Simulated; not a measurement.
Stretching the Ga1–H2 bond in GaH5O (SMILES O.[GaH3]) (multiplicity 1 held, fragments rigid). Energies count from the point at 1.574 Å.
Geometry at that point (charge 0, multiplicity 1):
```xyz
7

Ga    -0.4504     0.2318    -0.0715
H     -0.6544     0.7089     1.4149
H      0.1412     1.2627    -1.1159
H     -1.2240    -1.0251    -0.6195
O      1.4673    -0.8353     0.3011
H      2.1412    -0.2330     0.6400
H      1.8183    -1.2161    -0.5134
```

Restricted levels (R-, RO-) in cc, def2 and unpolarised 6-31G sets keep to the state of the molecule at rest. Unrestricted levels (U-) break spin symmetry where that is lower. Active spaces are followed from a long bond inwards. Curves can end on different states.

Frozen-core correlation. Filled d and f shells under p-block atoms count as core.

Programs: an electronic-structure code (Gaussian orbitals). Each number belongs to the level named beside it.

```tsv
level	energy at R = 5.038 Å (kJ/mol)
U-HF/cc-pVDZ	280.3
R-MP2/cc-pVDZ	488.3
R-SCS-MP2/cc-pVDZ	462.8
R-CCSD(T)/cc-pVDZ	306.0
U-CCSD(T)/cc-pVDZ	347.8
CASSCF(2,2)/cc-pVDZ	318.1
SC-NEVPT2 on CASSCF(2,2)/cc-pVDZ	?
FIC-NEVPT4(SD) on CASSCF(2,2)/cc-pVDZ	346.6
FIC-MRCISD+Q on CASSCF(2,2)/cc-pVDZ	348.9
```

At this distance restricted coupled cluster has broken down: the R-CCSD(T) value of 306.0 kJ/mol, well below U-CCSD(T) and FIC-MRCISD+Q, is a failure of the method on a closed-shell reference and not the true energy of breaking the bond.

Question: Fill in the missing entries.

Answer: 
- SC-NEVPT2 on CASSCF(2,2)/cc-pVDZ, energy at R = 5.038 Å (kJ/mol): 335.6

Doubts at one or more of the structures used: a spin-contaminated determinant (U-HF/cc-pVDZ, U-CCSD(T)/cc-pVDZ); a restricted determinant that unrestricted orbitals would lower (R-MP2/cc-pVDZ, R-SCS-MP2/cc-pVDZ, R-CCSD(T)/cc-pVDZ); other coupled-cluster roots lie near (R-CCSD(T)/cc-pVDZ); T1 above 0.05 (R-CCSD(T)/cc-pVDZ).

The program is a code for electronic structure.
